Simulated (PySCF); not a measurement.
Field gradients from PBE0/pcSseg-1 densities (PySCF, non-relativistic) at GFN2-xTB geometries, isolated species, one conformer each; χzz is the principal value of largest magnitude, with Q(17O) = −0.0256 b, Q(14N) = 0.02044 b. GFN2-xTB bond lengths can be off by several hundredths of an ångström, more for odd bonds, and the gradients follow them. These gradients aren't converged with respect to the basis.

Problem. Rank these 17O sites by the size of the quadrupole coupling, smallest first.
A. O8 (siloxane oxygen) in `[CH3:1]/[C:2]([CH:3]=[O:4])=[N:5]/[Si@H:6]([OH:7])[O:8][SiH3:9]`
B. The carbonyl oxygen of `NCCC(=O)[Si@H](N)[SiH3]`
C. O7 (ester single-bonded oxygen) in `[NH2:1][Si@@H:2]([SiH3:3])[C:4](=[O:5])[CH2:6][O:7][CH:8]=[O:9]`
D. O8 (silanol oxygen) in `[NH2:1][C:2](=[O:3])[Si@@H:4]1[CH2:5][C@H:6]1[SiH:7]([OH:8])[OH:9]`
E. The carbonyl oxygen of `N[Si@H]([SiH3])C(=O)CC[SiH3]`
F. The epoxide oxygen of `FC(Cl)(Cl)[C@@H]1CO1`

Solution. A (6.308 MHz), D (9.091 MHz), C (9.848 MHz), E (10.94 MHz), B (12.16 MHz), F (13.52 MHz).

Problem. Rank these 14N sites by the size of the quadrupole coupling, smallest first.
A. The silicon-bound nitrogen of `N[Si@@H]([SiH3])[SiH2]CCC=O`
B. The amide nitrogen of `CC(=O)N[Si](C)([SiH3])[SiH3]`
C. N7 (silicon-bound nitrogen) in `[CH3:1][C:2](=[O:3])[NH:4][Si@:5]([CH3:6])([NH2:7])[SiH3:8]`
D. N1 (primary amine nitrogen) in `[NH2:1][CH2:2][CH2:3][C:4](=[O:5])[Si@H:6]([NH2:7])[SiH3:8]`
E. The C=N nitrogen of `C/C(C=O)=N/[Si@H](O)O[SiH3]`

Solution. B (3.149 MHz), C (4.128 MHz), A (4.415 MHz), E (5.103 MHz), D (5.600 MHz).

All sites together:

```
nucleus                                                                                                site  Vzz (au)     η  χzz (MHz)
    17O             O8 (siloxane oxygen) in [CH3:1]/[C:2]([CH:3]=[O:4])=[N:5]/[Si@H:6]([OH:7])[O:8][SiH3:9]     1.049  0.22     -6.308
    17O                                                      the carbonyl oxygen of NCCC(=O)[Si@H](N)[SiH3]    -2.022  0.56      12.16
    17O           O8 (silanol oxygen) in [NH2:1][C:2](=[O:3])[Si@@H:4]1[CH2:5][C@H:6]1[SiH:7]([OH:8])[OH:9]     1.511  0.48     -9.091
    17O  O7 (ester single-bonded oxygen) in [NH2:1][Si@@H:2]([SiH3:3])[C:4](=[O:5])[CH2:6][O:7][CH:8]=[O:9]     1.637  0.25     -9.848
    17O                                                          the epoxide oxygen of FC(Cl)(Cl)[C@@H]1CO1    -2.247  0.06      13.52
    17O                                                 the carbonyl oxygen of N[Si@H]([SiH3])C(=O)CC[SiH3]    -1.820  0.50      10.94
    14N                                           the silicon-bound nitrogen of N[Si@@H]([SiH3])[SiH2]CCC=O    -0.919  0.25     -4.415
    14N                                                  the amide nitrogen of CC(=O)N[Si](C)([SiH3])[SiH3]    -0.656  0.57     -3.149
    14N                                                     the C=N nitrogen of C/C(C=O)=N/[Si@H](O)O[SiH3]    -1.063  0.89     -5.103
    14N          N7 (silicon-bound nitrogen) in [CH3:1][C:2](=[O:3])[NH:4][Si@:5]([CH3:6])([NH2:7])[SiH3:8]    -0.860  0.37     -4.128
    14N          N1 (primary amine nitrogen) in [NH2:1][CH2:2][CH2:3][C:4](=[O:5])[Si@H:6]([NH2:7])[SiH3:8]    -1.166  0.11     -5.600
```

Cost: 9 timed runs behind this (PBE0/pcSseg-1 NMR shielding; inputs of 10 to 21 atoms) took 27 to 91 s of wall time each (median 77 s), on one thread of Arm Neoverse N1 or Arm Neoverse V1. The hosts were shared with other jobs, which can slow a run.
